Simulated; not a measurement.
The same path of AlClH4OSi (8 atoms, charge 0, multiplicity 1) was run twice with different band settings. Lost on the way: Al1–H7. Made: O2–H7.

Method: RKS B3LYP-D4/6-31G*.

Relaxed end points:

```xyz
8
Properties=species:S:1:pos:R:3
Al 0.561 0.077 -0.273
O 0.430 -0.216 1.387
Si -0.324 -0.508 2.827
H -1.421 -1.499 2.657
H 0.662 -1.049 3.798
H -0.896 0.751 3.376
H 1.959 0.228 -0.961
Cl -1.206 0.237 -1.416
```

```xyz
8
Properties=species:S:1:pos:R:3
Al 0.335 0.267 -1.080
O 0.815 -0.231 0.991
Si -0.177 -0.448 2.388
H -1.101 -1.579 2.179
H 0.798 -0.779 3.462
H -0.875 0.811 2.711
H 1.764 -0.363 1.144
Cl -1.795 0.341 -0.400
```

Common settings: movable images 9; climbing image yes; spring 5.0 eV/Å²; optimiser quadratic models (default); force threshold 0.03 eV/Å; end points relaxed.

| run | start path | iteration limit |
| --- | --- | --- |
| 1 | through a guess of the saddle point | 41 |
| 2 | straight line | 49 |

**Question.** What does each run give, and how far can it be trusted?

**Answer.** Run 1: converged after 26 iterations, highest image 3.004 eV above the first end. Neighbouring images differ by up to 1.5 eV, so the band resolves the path poorly. A vibrational analysis at the climbing image gives one clearly imaginary mode, 1478i cm⁻¹: a first-order saddle point.
Run 2: converged after 14 iterations, highest image 3.007 eV above the first end. Neighbouring images differ by up to 1.2 eV, so the band resolves the path poorly. Another band between the same ends (9 images) ends at a top of the same energy, where a vibrational analysis finds 1 clearly imaginary mode.
The orbitals stay closed-shell, which can raise the energy where a bond breaks towards radicals; this wasn't checked here.

Wall time of the runs: B3LYP-D4/6-31G* relaxation (2 runs, 8 atoms), 32 to 55 s each; B3LYP-D4/6-31G* vibrational analysis, 2.1 min; B3LYP-D4/6-31G* path search (2 runs, 8 atoms), 8.2 to 15 min each. They ran on one thread of Arm Neoverse V1. Launch command: `dft run input.yaml --threads 1 --pin off --max-ram 2048MiB --backend cpu --events-out ev --progress --plain --runs-dir out`. The times give a sense of scale, and aren't a controlled comparison. The hosts were shared, so the times are rough. The program was a development build.
